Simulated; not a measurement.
All-electron atom: Cf XII in [Hg] 5f5 6p2. Method: scalar-relativistic Kohn-Sham, LDA (Slater exchange, VWN5 correlation), spin-polarised, spherical densities, finite nucleus; open shells are filled with parallel spins first (spin-orbit coupling, left out, can overturn this in heavy ions); Fermi nuclear charge, rms radius 5.84 fm (estimated from 0.836 A^(1/3) + 0.57 fm); computed with a radial shooting solver on a logarithmic mesh with Libxc functionals.

Unscreened Slater integrals over Kohn-Sham orbitals (hartree). They are taken over the spin-up orbitals.

| integral | value |
|---|---|
| F0(5f,5f) | 0.95611 |
| F2(5f,5f) | 0.49484 |
| F4(5f,5f) | 0.33098 |
| F6(5f,5f) | 0.24606 |
| F0(5f,6p) | 0.75611 |
| F2(5f,6p) | 0.33709 |
| G2(5f,6p) | 0.18125 |
| G4(5f,6p) | 0.14469 |
| F0(5f,6s) | 0.83320 |
| G3(5f,6s) | 0.23791 |
| F0(5f,5d) | 1.0520 |
| F2(5f,5d) | 0.53135 |
| F4(5f,5d) | 0.35301 |
| G1(5f,5d) | 0.65181 |
| G3(5f,5d) | 0.40888 |
| G5(5f,5d) | 0.29432 |
| F0(6p,6p) | 0.66698 |
| F2(6p,6p) | 0.36897 |
| F0(6p,6s) | 0.70861 |
| G1(6p,6s) | 0.45110 |
| F0(6p,5d) | 0.79392 |
| F2(6p,5d) | 0.29453 |
| G1(6p,5d) | 0.086526 |
| G3(6p,5d) | 0.086025 |
| F0(6s,6s) | 0.76502 |
| F0(6s,5d) | 0.88573 |
| G2(6s,5d) | 0.15766 |
| F0(5d,5d) | 1.1897 |
| F2(5d,5d) | 0.63141 |
| F4(5d,5d) | 0.43240 |

Derived for the open shells (J is the average intra-shell exchange parameter used in DFT+U). 5f: F4/F2 = 0.669, F6/F2 = 0.497, J = (286 F2 + 195 F4 + 250 F6)/6435 = 0.04158 hartree. 6p: J = F2/5 = 0.07379 hartree.

Cost: the calculation behind this took 0.32 s of wall time on one thread (processor not recorded).
